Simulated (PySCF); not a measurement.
Order these species by their calculated properties.

Each SMILES stands for a single optimised conformer of the isolated species, non-relativistic unless stated; the electronic structure was computed with PySCF and density fitting.

The conformers computed, where there is a choice (atom-mapped SMILES and torsion angles):
- `[O:1]=[c:2]1[cH:3][cH:4][s:5][cH:6][c:7]1[S:8](=[O:9])(=[O:10])[OH:11]`: C6–C7–S8–O9 104°, H–O11–S8–C7 -54°
- `[CH2:1]=[N:2][SiH2:3][C:4]([F:5])([F:6])[F:7]`: C1–N2–Si3–C4 116°, N2–Si3–C4–F5 -58°
- `[CH3:1][CH2:2][P:3]([CH3:4])[C:5]#[C:6][P@H:7]([CH3:8])=[O:9]`: C1–C2–P3–C4 -172°
- `[CH2:1]=[CH:2][Si@H:3]([NH2:4])[CH2:5][SiH2:6][SiH3:7]`: C1–C2–Si3–N4 -162°, C2–Si3–C5–Si6 177°, Si3–C5–Si6–Si7 61°, H–N4–Si3–C2 -168°, H–N4–Si3–C2 54°
- `[CH3:1][CH2:2][C@H:3]([CH3:4])[O:5][CH3:6]`: C1–C2–C3–C4 -170°, C2–C3–O5–C6 -160°
- `[CH3:1][CH2:2][CH2:3][CH2:4][O:5][CH3:6]`: C1–C2–C3–C4 179°, C2–C3–C4–O5 -59°, C3–C4–O5–C6 -72°
- `[O:1]=[CH:2][NH:3][SiH2:4][C:5]1=[CH:6][SiH2:7][CH:8]=[CH:9]1`: O1–C2–N3–Si4 0°, C2–N3–Si4–C5 180°, N3–Si4–C5–C6 -74°
- `[NH2:1][Si@@H:2]1[CH2:3][C@@H:4]([CH2:5][SiH3:6])[SiH2:7]1`: C3–C4–C5–Si6 -61°, H–N1–Si2–C3 58°, H–N1–Si2–C3 -81°
- `[CH3:1][CH2:2][S:3][C@H:4]([CH3:5])[CH:6]([F:7])[F:8]`: C1–C2–S3–C4 -99°, C2–S3–C4–C5 55°, S3–C4–C6–F7 -160°
- `[OH:1][SiH:2]([OH:3])[N:4]([SiH3:5])[SiH3:6]`: O1–Si2–N4–Si5 -23°, H–O1–Si2–O3 -29°, H–O3–Si2–O1 -169°

(1) Rank by dipole moment, lowest first (PBE0/pcSseg-1 at GFN2-xTB geometries).
A. `C=C[Si@H](N)C[SiH2][SiH3]`
B. `C=N[SiH2]C(F)(F)F`
C. `CCP(C)C#C[P@H](C)=O`
D. `c1(S(=O)(O)=O)csccc1=O`

(2) Rank by HOMO–LUMO gap, highest first (PBE0/pcSseg-1 at GFN2-xTB geometries).
A. `CCCCOC`
B. `CCP(C)C#C[P@H](C)=O`
C. `[Si@H](C=C)(C[SiH2][SiH3])N`
D. `CC[C@H](C)OC`
E. `O=CN[SiH2]C1=C[SiH2]C=C1`
F. `C=N[SiH2]C(F)(F)F`

(3) Give the two extremes of that set in kcal/mol.

(4) Rank by smallest rotational constant, lowest first (GFN2-xTB).
A. `CCCCOC`
B. `C=N[SiH2]C(F)(F)F`
C. `N[Si@@H]1C[C@@H](C[SiH3])[SiH2]1`
D. `O=[P@@H](C)C#CP(CC)C`
E. `CCS[C@H](C)C(F)F`
F. `O[SiH](O)N([SiH3])[SiH3]`

(5) By how much do the two ends of that ranking differ?

(6) Rank by HOMO energy, highest first (PBE0/pcSseg-1 at GFN2-xTB geometries).
A. `CCS[C@H](C)C(F)F`
B. `O=c1ccscc1S(=O)(=O)O`
C. `N[Si@@H]1C[C@@H](C[SiH3])[SiH2]1`
D. `C=N[SiH2]C(F)(F)F`
E. `CCP(C)C#C[P@H](C)=O`
F. `[C@@H](OC)(CC)C`

(7) Give the two extremes of that set in hartree.

## Answers

(1) A (0.82 D), C (3.32 D), B (3.83 D), D (7.22 D).

(2) D (8.79 eV), A (8.66 eV), C (6.93 eV), B (6.37 eV), F (6.05 eV), E (4.99 eV).

(3) `O=CN[SiH2]C1=C[SiH2]C=C1`: 115 kcal/mol; `CC[C@H](C)OC`: 203 kcal/mol.

(4) D (0.452 GHz), C (0.612 GHz), E (0.958 GHz), F (1.016 GHz), B (1.285 GHz), A (1.576 GHz).

(5) By 1.124 GHz, between `CCCCOC` and `CCP(C)C#C[P@H](C)=O`.

(6) A (-6.72 eV), C (-6.96 eV), E (-7.10 eV), F (-7.24 eV), D (-7.51 eV), B (-8.04 eV).

(7) `O=c1ccscc1S(=O)(=O)O`: -0.295 Eh; `CCS[C@H](C)C(F)F`: -0.247 Eh.

Run times: 10 timed runs behind this (PBE0/pcSseg-1 NMR shielding; inputs of 11 to 21 atoms) took 14 s to 2.8 min of wall time each (median 35 s), on one thread of various Arm Neoverse and Intel Xeon processors (where recorded). Some hosts were shared with other jobs.
